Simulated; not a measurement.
Reaction (substitution at a C–Si bond): `F[SiH2]C[SiH3]` + `NBO` → `NBOC[SiH2]F` + SiH₄

Isolated molecules relaxed with PBE0-D4/def2-TZVP; ΔE leaves out vibrations. CCSD(T)/CBS adds triple-zeta CCSD(T) − MP2 to the extrapolated MP2 energy (def2 sets, frozen cores). This one scheme is used for every species. DFT in def2-TZVPP. B3LYP here is the variant with VWN-RPA as its local correlation; programs differ in this. Each species was taken in one conformer, which may not be the lowest.

```tsv
level	ΔE (kJ/mol)
B3LYP-D4	111.0
HF/def2-TZVPP	108.7
```

Q: What does CCSD(T)/CBS give? (An estimate is asked.)

A: Computed: +120.9 kJ/mol. The listed levels differ from it by -9.9, -12.2 kJ/mol.

Largest T1 diagnostic among the species: 0.012.

In def2-TZVPP, CCSD(T) changes the Hartree–Fock value by +8.3 kJ/mol (the triples alone add +0.2 kJ/mol) and MP2 changes it by +17.6 kJ/mol. From PBE to PBE0 (25 % exact exchange), in def2-TZVPP and without D4, ΔE moves by +4.4 kJ/mol.

CCSD(T)/CBS has its own doubt, a few kJ/mol and more with outer-core shells, so smaller differences from it don't rank the levels.

Wall-clock times of runs on species here: PBE0-D4/def2-TZVP vibrational analysis (3 runs), 9 to 92 s each. They ran on 2 to 4 threads of AMD EPYC 7B13 (where recorded). Some shared hosts; development build.
